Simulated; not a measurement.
`BC[SiH](N)Cl` + H₂ → `C[SiH](N)Cl` + BH₃  (hydrogenolysis of a C–B bond)

Calculated with an electronic-structure code (gas phase, PBE0-D4/def2-TZVP geometries, no zero-point term in ΔE). CBS: MP2 limit from def2 TZ/QZ plus the TZ coupled-cluster correction, frozen cores. This one scheme is used for every species. DFT in def2-TZVPP. B3LYP here is the variant with VWN-RPA as its local correlation; programs differ in this. Each species was taken in one conformer, which may not be the lowest.

Q: Is it downhill or uphill in electronic energy at CCSD(T)/CBS, and by how much? (Estimate.)

A: the program gave: Uphill: ΔE = +3.2 kJ/mol.

Q: What do these levels give: PBE-D4, B3LYP-D4, ωB97M-V, PBE0, B3LYP, MP2/def2-TZVPP, SCS-MP2/def2-TZVPP, CCSD/def2-TZVPP, SCS-MP2/def2-QZVPP, HF/CBS(def2), MP2/CBS(def2), CCSD/CBS(def2)? (Estimate.)

A: the program gave: PBE-D4 13.1, B3LYP-D4 2.2, ωB97M-V 4.4, PBE0 2.1, B3LYP -7.1, MP2/def2-TZVPP 6.3, SCS-MP2/def2-TZVPP -1.9, CCSD/def2-TZVPP -4.2, SCS-MP2/def2-QZVPP -0.9, HF/CBS(def2) -28.0, MP2/CBS(def2) 8.1, CCSD/CBS(def2) -2.4 kJ/mol.

Largest T1 diagnostic among the species: 0.010.

From PBE to PBE0 (25 % exact exchange), in def2-TZVPP and without D4, ΔE moves by −5.3 kJ/mol. In def2-TZVPP, CCSD(T) changes the Hartree–Fock value by +29.3 kJ/mol (the triples alone add +5.6 kJ/mol) and MP2 changes it by +34.3 kJ/mol. The D4 term adds +9.3 kJ/mol with B3LYP and +5.1 kJ/mol with PBE0; it sums over pairs of atoms, weighted by their polarisabilities, and B3LYP, whose exchange is more repulsive, gets the larger term.

Wall times of runs on species here (2 to 12 atoms): B97M-V/def2-TZVPP single point (3 runs), 0.15 to 8 s each on 2 threads; MP2/def2-QZVPP single point (2 runs), 22 to 36 s each on 2 to 4 threads. They ran on AMD EPYC 7R13 or Arm Neoverse V2 (where recorded). Some hosts were shared, and the program was a development build.
